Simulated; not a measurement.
Consider the hydrogenolysis of the Se–C bond: `FC1([SeH])C=N1` + H₂ → H₂Se + `FC1C=N1`.

Calculated with an electronic-structure code (gas phase, PBE0-D4/def2-TZVP geometries, no zero-point term in ΔE). CCSD(T)/CBS is the MP2 limit (def2-TZVPP, def2-QZVPP) plus CCSD(T) − MP2 in def2-TZVPP, frozen cores. This one scheme is used for every species. DFT in def2-TZVPP. For Se outer-core shells are correlated without core-valence functions, which leaves a few kJ/mol of doubt a bond. Scalar relativity is left out up to krypton. One conformer a species, not always the lowest.

(1) Is it downhill or uphill in electronic energy at CCSD(T)/CBS, and by how much? (Estimate.)

(2) What do these levels give: LDA (SPW92), BLYP-D4, r2SCAN-D4, B97M-V, ωB97X-V, B2PLYP, PBE, LC-ωPBE, HF/def2-SVP, MP2/def2-TZVPP, HF/CBS(def2), MP2/CBS(def2)? (Estimate.)

Largest T1 diagnostic among the species: 0.012.

Answers

(1) The calculation gave: Downhill: ΔE = -70.6 kJ/mol.

(2) The program gave: LDA (SPW92) -65.1, BLYP-D4 -60.8, r2SCAN-D4 -66.5, B97M-V -74.5, ωB97X-V -72.1, B2PLYP -75.1, PBE -68.6, LC-ωPBE -79.1, HF/def2-SVP -111.9, MP2/def2-TZVPP -63.2, HF/CBS(def2) -102.7, MP2/CBS(def2) -61.7 kJ/mol.

From BLYP to BHLYP (50 % exact exchange), in def2-TZVPP and without D4, ΔE moves by −13.8 kJ/mol. The D4 term adds +10.8 kJ/mol with B3LYP and +5.6 kJ/mol with PBE0; it sums over pairs of atoms, weighted by their polarisabilities, and B3LYP, whose exchange is more repulsive, gets the larger term. At CCSD(T), def2-SVP lies −14.2 kJ/mol from the extrapolated value and def2-TZVPP −1.6 kJ/mol.

B3LYP here is the variant with VWN-RPA as its local correlation; programs differ in this.

Wall times of runs on species here (2 to 7 atoms): BLYP-D4/def2-TZVPP single point (4 runs), 0.1 to 1.4 s each on 2 to 4 threads; r2SCAN-D4/def2-TZVPP single point (4 runs), 0.2 to 3.6 s each on 2 to 4 threads; CCSD(T)/def2-QZVPP single point (2 runs), 0.15 to 7.5 s each on 2 threads; PBE0-D4/def2-TZVP vibrational analysis (4 runs), 0.15 to 86 s each on 2 to 4 threads. They ran on AMD EPYC 7R13 or Arm Neoverse V1 (where recorded). Some hosts were shared with other jobs. The program was a development build.
